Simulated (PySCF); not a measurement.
Give a PBE0-D3(BJ)/def2-SVP geometry of Sn(SH)Me3, `[CH3][Sn]([CH3])([CH3])[SH]`.

```
atom  x, y, z in Å
Sn1   -0.0249    0.0564    0.2386
S2    -0.0799    0.1370    2.6791
H3     0.4715   -1.0868    2.8319
C4     2.0223    0.0528   -0.4199
H5     2.0673    0.1732   -1.5127
H6     2.5158   -0.8908   -0.1477
H7     2.5621    0.8846    0.0537
C8    -1.0424    1.8499   -0.3536
H9    -1.1604    1.8761   -1.4465
H10   -0.4660    2.7309   -0.0384
H11   -2.0360    1.8872    0.1141
C12   -1.0759   -1.7066   -0.4050
H13   -2.0794   -1.7161    0.0423
H14   -0.5376   -2.6119   -0.0909
H15   -1.1693   -1.7122   -1.5011
```

Orientation and origin are arbitrary. Atoms count from 1 in this order. Sn1 (tin bonded to 3 C and S) is distorted tetrahedral (angles from 103.7° to 111.8°).

Bonds between heavy atoms (Å): Sn1–S2 2.442, Sn1–C4 2.151, Sn1–C8 2.145, Sn1–C12 2.151.

Computed with PBE0-D3(BJ)/def2-SVP geometry optimisation, gas phase, def2 core potentials past Kr in PySCF 2.14.0.

Point group: near Cs, missed by 0.25 Å at most; the miss may be what the optimiser left on a soft mode. Stationary, but not proved a minimum.

The PBE0-D3(BJ)/def2-SVP geometry optimisation behind this (15 atoms in its input) took 54 s of wall time on one thread of Intel Xeon Platinum 8488C, with a peak memory of 0.52 GiB. The host was shared with other jobs, which can slow a run.
